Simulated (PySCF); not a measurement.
Intended: bismuth atom (Bi), quartet (core potentials on Bi), PBE0/def2-SVPD, IEF-PCM(water) (PySCF).

The PySCF input:
```python
from pyscf import gto, scf, dft, solvent

mol = gto.Mole()
mol.atom = '''
    Bi    0.00000000    0.00000000    0.00000000
'''
mol.basis = 'def2-svpd'
mol.ecp = {'Bi': 'def2-svpd'}
mol.spin = 3
mol.verbose = 4
mol.build()

mf = dft.UKS(mol)
mf.xc = 'pbe0'
mf = mf.PCM()
mf.with_solvent.method = 'IEF-PCM'
mf.with_solvent.eps = 'water'
mf.kernel()
```

What the program printed (banner, timings and long lists left out):

```
DIIS = <class 'pyscf.scf.diis.CDIIS'>
diis_start_cycle = 1
diis_space = 8
diis_damp = 0
SCF conv_tol = 1e-09
SCF conv_tol_grad = None
SCF max_cycles = 50
direct_scf = True
direct_scf_tol = 1e-13
number electrons alpha = 13  beta = 10
XC library pyscf.dft.libxc version 7.1.2
    S. Lehtola, C. Steigemann, M. J. T. Oliveira, and M. A. L. Marques,  SoftwareX 7, 1–5 (2018)
XC functionals = pbe0
    C. Adamo and V. Barone,  J. Chem. Phys. 110, 6158 (1999)
    M. Ernzerhof and G. E. Scuseria,  J. Chem. Phys. 110, 5029 (1999)
radial grids:
    Treutler-Ahlrichs [JCP 102, 346 (1995); DOI:10.1063/1.469408] (M4) radial grids

becke partition: Becke, JCP 88, 2547 (1988); DOI:10.1063/1.454033
pruning grids: <function nwchem_prune>
grids dens level: 3
symmetrized grids: False
atomic radii adjust function: <function treutler_atomic_radii_adjust>
small_rho_cutoff = 0
******** <class 'pyscf.solvent.pcm.PCM'> (In testing) ********

WARN: PCM is an experimental feature. It is still in testing.
Features and APIs may be changed in the future.

lebedev_order = 29 (302 grids per sphere)
eps = water
frozen = False
Set gradient conv threshold to 3.16228e-05
tot grids = 23448
Traceback (most recent call last):
  File "input.py", line 18, in <module>
  File "<string>", line 2, in kernel
  File "site-packages/pyscf/scf/hf.py", line 2099, in scf
  File "site-packages/pyscf/scf/hf.py", line 132, in kernel
  File "site-packages/pyscf/solvent/_attach_solvent.py", line 88, in get_veff
  File "site-packages/pyscf/solvent/ddcosmo.py", line 764, in kernel
  File "site-packages/pyscf/solvent/pcm.py", line 470, in _get_vind
  File "site-packages/pyscf/solvent/pcm.py", line 433, in build
TypeError: unsupported operand type(s) for -: 'str' and 'float'
```

Problem. Find the mistake and give the fix.

Solution. Eps was given the solvent's name. The program stops before any SCF cycle: `TypeError: unsupported operand type(s) for -: 'str' and 'float'`. Mend: 78.3553.
```diff
 mf.with_solvent.method = 'IEF-PCM'
-mf.with_solvent.eps = 'water'
+mf.with_solvent.eps = 78.3553
 mf.kernel()
```
The mended run converges to -214.61376 Eh.
